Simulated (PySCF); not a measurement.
Compound: Au(CO)Me, C2H3AuO (singlet state).
Geometry (PBE0-D3(BJ)/def2-SVP, Å), atoms numbered from 1 in this order:
```
atom  x, y, z in Å
Au1   -0.008    0.012    0.615
C2    -0.035    0.053    2.579
O3    -0.051    0.082    3.709
C4     0.020   -0.030   -1.431
H5    -1.004   -0.069   -1.837
H6     0.565   -0.915   -1.797
H7     0.513    0.867   -1.838
```

Method: TDDFT CAM-B3LYP/def2-SVPD, vertical, gas phase, core orbitals frozen in the response, def2 core potentials past Kr (PySCF). Spin–orbit coupling is left out.

Ground-to-excited transition dipoles (e·a0, same axes as the geometry; the sign carries no meaning), for the states with f of 0.002 or more among the lowest 7:

| state | E (hartree) | μx | μy | μz |
| --- | --- | --- | --- | --- |
| S1 | 0.1674 | -0.328 | -0.454 | 0.001 |
| S2 | 0.1674 | -0.454 | 0.328 | -0.011 |
| S6 | 0.2170 | -0.205 | 0.161 | -0.006 |
| S7 | 0.2170 | -0.162 | -0.206 | 0.001 |

Problem. What oscillator strength does each state have?

Solution. f = (2/3) ΔE |μ|² with ΔE in hartree (27.2114 eV).

```csv
state,|μ|² (au),|μ| (D),f
S1,0.314,1.42,0.035
S2,0.314,1.42,0.035
S6,0.068,0.66,0.010
S7,0.069,0.67,0.010
```

Problem. The point group is C3v. Which irreducible representation does each state belong to?

Solution. The ground state is totally symmetric, so the direction of μ fixes the label. Polarised across the main axis, so E: S1, S2, S6 and S7.

Problem. What peak molar absorption coefficient would the strongest computed level give as a lone Gaussian band 0.4 eV wide at half height?

Solution. ε(max) = 2.175×10⁸ f / FWHM, with the width in cm⁻¹. S1/S2 (f summed): 2.175×10⁸ × 0.0701 / 3226 ≈ 4700 L mol⁻¹ cm⁻¹.

S1/S2 and S6/S7 coincide within about 0.01 eV; within a degenerate level the directions of the single components are arbitrary.

All these states lie below the vertical ionisation energy of 9.52 eV (ΔSCF).

Cost: the TDDFT CAM-B3LYP/def2-SVPD run behind this (7 atoms in its input) took 22 s on one thread (processor not recorded).
